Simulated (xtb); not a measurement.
xtb input (GFN2-xTB):

```bash
xtb mol.xyz --gfn 2 --sp --chrg 1 --uhf 1
```
mol.xyz:
```
2

Al    -0.00000000    -0.00000000    -0.11592333
H      0.00000000     0.00000000     1.50700331
```

Output:

```
-----------------------------------------------------------
     |                   =====================                   |
     |                           x T B                           |
     |                   =====================                   |
     |                         S. Grimme                         |
     |          Mulliken Center for Theoretical Chemistry        |
     |                    University of Bonn                     |
      -----------------------------------------------------------

   xtb is free software: you can redistribute it and/or modify it under
   the terms of the GNU Lesser General Public License as published by
   the Free Software Foundation, either version 3 of the License, or
   (at your option) any later version.

   xtb is distributed in the hope that it will be useful,
   but WITHOUT ANY WARRANTY; without even the implied warranty of
   MERCHANTABILITY or FITNESS FOR A PARTICULAR PURPOSE.  See the
   GNU Lesser General Public License for more details.

   Cite this work as:
   * C. Bannwarth, E. Caldeweyher, S. Ehlert, A. Hansen, P. Pracht,
     J. Seibert, S. Spicher, S. Grimme, WIREs Comput. Mol. Sci., 2020, 11,
     e01493. DOI: 10.1002/wcms.1493

   for GFN2-xTB:
   * C. Bannwarth, S. Ehlert and S. Grimme., J. Chem. Theory Comput., 2019,
     15, 1652-1671. DOI: 10.1021/acs.jctc.8b01176
   for GFN1-xTB:
   * S. Grimme, C. Bannwarth, P. Shushkov, J. Chem. Theory Comput., 2017,
     13, 1989-2009. DOI: 10.1021/acs.jctc.7b00118
   for GFN0-xTB:
   * P. Pracht, E. Caldeweyher, S. Ehlert, S. Grimme, ChemRxiv, 2019, preprint.
     DOI: 10.26434/chemrxiv.8326202.v1
   for GFN-FF:
   * S. Spicher and S. Grimme, Angew. Chem. Int. Ed., 2020, 59, 15665-15673.
     DOI: 10.1002/anie.202004239

   for ALPB and GBSA implicit solvation:
   * S. Ehlert, M. Stahn, S. Spicher, S. Grimme, J. Chem. Theory Comput.,
     2021, 17, 4250-4261. DOI: 10.1021/acs.jctc.1c00471

   for ddCOSMO and CPCM-X implicit solvation:
   * M. Stahn, S. Ehlert, S. Grimme, J. Phys. Chem. A,
     2023, XX, XXXX-XXXX. DOI: 10.1021/acs.jpca.3c04382

   for DFT-D4:
   * E. Caldeweyher, C. Bannwarth and S. Grimme, J. Chem. Phys., 2017,
     147, 034112. DOI: 10.1063/1.4993215
   * E. Caldeweyher, S. Ehlert, A. Hansen, H. Neugebauer, S. Spicher,
     C. Bannwarth and S. Grimme, J. Chem. Phys., 2019, 150, 154122.
     DOI: 10.1063/1.5090222
   * E. Caldeweyher, J.-M. Mewes, S. Ehlert and S. Grimme, Phys. Chem. Chem. Phys.
     2020, 22, 8499-8512. DOI: 10.1039/D0CP00502A

   for sTDA-xTB:
   * S. Grimme and C. Bannwarth, J. Chem. Phys., 2016, 145, 054103.
     DOI: 10.1063/1.4959605

   in the mass-spec context:
   * V. Asgeirsson, C. Bauer and S. Grimme, Chem. Sci., 2017, 8, 4879.
     DOI: 10.1039/c7sc00601b
   * J. Koopman and S. Grimme, ACS Omega 2019, 4, 12, 15120-15133.
     DOI: 10.1021/acsomega.9b02011

   for metadynamics refer to:
   * S. Grimme, J. Chem. Theory Comput., 2019, 155, 2847-2862
     DOI: 10.1021/acs.jctc.9b00143

   for SPH calculations refer to:
   * S. Spicher and S. Grimme, J. Chem. Theory Comput., 2021, 17, 1701-1714
     DOI: 10.1021/acs.jctc.0c01306

   for ONIOM refer to:
   * C. Plett, A. Katbashev, S. Ehlert, S. Grimme, M. Bursch,
     Phys. Chem. Chem. Phys., 2023, 25, 17860-17868. DOI: 10.1039/D3CP02178E

   for DIPRO refer to:
   * J. Kohn, N. Gildemeister, S. Grimme, D. Fazzi, A. Hansen,
     J. Chem. Phys., 2023, just accepted.

   for PTB refer to:
   * S. Grimme, M. Mueller, A. Hansen, J. Chem. Phys., 2023, 158, 124111.
     DOI: 10.1063/5.0137838

   with help from (in alphabetical order)
   P. Atkinson, C. Bannwarth, F. Bohle, G. Brandenburg, E. Caldeweyher
   M. Checinski, S. Dohm, S. Ehlert, S. Ehrlich, I. Gerasimov, C. Hölzer
   A. Katbashev, J. Kohn, J. Koopman, C. Lavigne, S. Lehtola, F. März, M. Müller,
   F. Musil, H. Neugebauer, J. Pisarek, C. Plett, P. Pracht, F. Pultar,
   J. Seibert, P. Shushkov, S. Spicher, M. Stahn, M. Steiner, T. Strunk,
   J. Stückrath, T. Rose, and J. Unsleber

   ID    Z sym.   atoms
    1   13 Al     1
    2    1 H      2

           -------------------------------------------------
          |                Calculation Setup                |
           -------------------------------------------------

           -------------------------------------------------
          |                 G F N 2 - x T B                 |
           -------------------------------------------------

        Reference                      10.1021/acs.jctc.8b01176
      * Hamiltonian:
        H0-scaling (s, p, d)           1.850000    2.230000    2.230000
        zeta-weighting                 0.500000
      * Dispersion:
        s8                             2.700000
        a1                             0.520000
        a2                             5.000000
        s9                             5.000000
      * Repulsion:
        kExp                           1.500000    1.000000
        rExp                           1.000000
      * Coulomb:
        alpha                          2.000000
        third order                    shell-resolved
        anisotropic                    true
        a3                             3.000000
        a5                             4.000000
        cn-shift                       1.200000
        cn-exp                         4.000000
        max-rad                        5.000000

          ...................................................
          :                      SETUP                      :
          :.................................................:
          :  # basis functions                  11          :
          :  # atomic orbitals                  10          :
          :  # shells                            4          :
          :  # electrons                         3          :
          :  max. iterations                   250          :
          :  Hamiltonian                  GFN2-xTB          :
          :  restarted?                      false          :
          :  GBSA solvation                  false          :
          :  PC potential                    false          :
          :  electronic temp.          300.0000000     K    :
          :  accuracy                    1.0000000          :
          :  -> integral cutoff          0.2500000E+02      :
          :  -> integral neglect         0.1000000E-07      :
          :  -> SCF convergence          0.1000000E-05 Eh   :
          :  -> wf. convergence          0.1000000E-03 e    :
          :  Broyden damping             0.4000000          :
          :  net charge                          1          :
          :  unpaired electrons                  1          :
          ...................................................

 iter      E             dE          RMSdq      gap      omega  full diag
   1     -0.9774536 -0.977454E+00  0.271E+01    2.85       0.0  T
   2     -0.9994347 -0.219811E-01  0.202E+01    2.58       1.0  T
   3     -0.9978336  0.160109E-02  0.974E+00    2.38       1.0  T
   4     -1.0015315 -0.369788E-02  0.169E+00    2.29       1.0  T
   5     -1.0017963 -0.264835E-03  0.351E+00    2.51       1.0  T
   6     -1.0022717 -0.475353E-03  0.186E-01    2.49       1.0  T
   7     -1.0022736 -0.189356E-05  0.911E-02    2.48       1.0  T
   8     -1.0022741 -0.556397E-06  0.712E-03    2.49       9.9  T
   9     -1.0022741 -0.133413E-08  0.180E-03    2.49      39.3  T
  10     -1.0022741 -0.266096E-09  0.481E-04    2.49     147.1  T
  11     -1.0022741 -0.360230E-10  0.446E-05    2.49    1586.5  T

   *** convergence criteria satisfied after 11 iterations ***

         #    Occupation            Energy/Eh            Energy/eV
      -------------------------------------------------------------
         1        2.0000           -0.7546001             -20.5337
         2        1.0000           -0.6570220             -17.8785 (HOMO)
         3                         -0.5656142             -15.3911 (LUMO)
         4                         -0.5656142             -15.3911
         5                         -0.5488339             -14.9345
         6                         -0.4894986             -13.3199
         7                         -0.4894986             -13.3199
       ...                                ...                  ...
        10                          0.3286487               8.9430
      -------------------------------------------------------------
                  HL-Gap            0.0914078 Eh            2.4873 eV
             Fermi-level           -0.6585646 Eh          -17.9205 eV

 SCC (total)                   0 d,  0 h,  0 min,  0.002 sec
 SCC setup                      ...        0 min,  0.000 sec (  5.125%)
 Dispersion                     ...        0 min,  0.000 sec (  2.027%)
 classical contributions        ...        0 min,  0.000 sec (  1.082%)
 integral evaluation            ...        0 min,  0.000 sec ( 12.374%)
 iterations                     ...        0 min,  0.001 sec ( 61.918%)
 molecular gradient             ...        0 min,  0.000 sec (  8.928%)
 printout                       ...        0 min,  0.000 sec (  8.025%)

         :::::::::::::::::::::::::::::::::::::::::::::::::::::
         ::                     SUMMARY                     ::
         :::::::::::::::::::::::::::::::::::::::::::::::::::::
         :: total energy              -0.998647404797 Eh    ::
         :: gradient norm              0.011557840999 Eh/a0 ::
         :: HOMO-LUMO gap              2.487333035476 eV    ::
         ::.................................................::
         :: SCC energy                -1.002274109020 Eh    ::
         :: -> isotropic ES            0.170301201558 Eh    ::
         :: -> anisotropic ES         -0.004046811591 Eh    ::
         :: -> anisotropic XC         -0.003609649664 Eh    ::
         :: -> dispersion             -0.000189461247 Eh    ::
         :: repulsion energy           0.003626704224 Eh    ::
         :: add. restraining           0.000000000000 Eh    ::
         :: total charge               1.000000000000 e     ::
         :::::::::::::::::::::::::::::::::::::::::::::::::::::

           -------------------------------------------------
          |                Property Printout                |
           -------------------------------------------------

    * Orbital Energies and Occupations

         #    Occupation            Energy/Eh            Energy/eV
      -------------------------------------------------------------
         1        2.0000           -0.7546001             -20.5337
         2        1.0000           -0.6570220             -17.8785 (HOMO)
         3                         -0.5656142             -15.3911 (LUMO)
         4                         -0.5656142             -15.3911
         5                         -0.5488339             -14.9345
         6                         -0.4894986             -13.3199
         7                         -0.4894986             -13.3199
         8                         -0.4724898             -12.8571
         9                         -0.4724898             -12.8571
        10                          0.3286487               8.9430
      -------------------------------------------------------------
                  HL-Gap            0.0914078 Eh            2.4873 eV
             Fermi-level           -0.6585646 Eh          -17.9205 eV

     #   Z          covCN         q      C6AA      α(0)
     1  13 Al       0.857     0.896   318.555    46.533
     2   1 H        0.857     0.104     1.757     2.077

 Mol. C6AA /au·bohr⁶  :        362.406661
 Mol. C8AA /au·bohr⁸  :      31984.682210
 Mol. α(0) /au        :         48.609638

Wiberg/Mayer (AO) data.
largest (>0.10) Wiberg bond orders for each atom

 ---------------------------------------------------------------------------
Note: The following floating-point exceptions are signalling: IEEE_DENORMAL
normal termination of xtb
     #   Z sym  total        # sym  WBO       # sym  WBO       # sym  WBO
 ---------------------------------------------------------------------------
     1  13 Al   0.925 --     2 H    0.925
     2   1 H    0.925 --     1 Al   0.925
 ---------------------------------------------------------------------------

Topologies differ in total number of bonds
Writing topology from bond orders to xtbtopo.mol

molecular dipole:
                 x           y           z       tot (Debye)
 q only:        0.000       0.000       0.101
   full:        0.000      -0.000       0.015       0.037
molecular quadrupole (traceless):
                xx          xy          yy          xz          yz          zz
 q only:       -0.445       0.000      -0.445       0.000       0.000       0.890
  q+dip:       -0.923       0.000      -0.923      -0.000      -0.000       1.846
   full:        1.307       0.000       1.307      -0.000      -0.000      -2.614

           -------------------------------------------------
          | TOTAL ENERGY               -0.998647404797 Eh   |
          | GRADIENT NORM               0.011557840999 Eh/α |
          | HOMO-LUMO GAP               2.487333035476 eV   |
           -------------------------------------------------

------------------------------------------------------------------------
------------------------------------------------------------------------
 total:
 SCF:
```
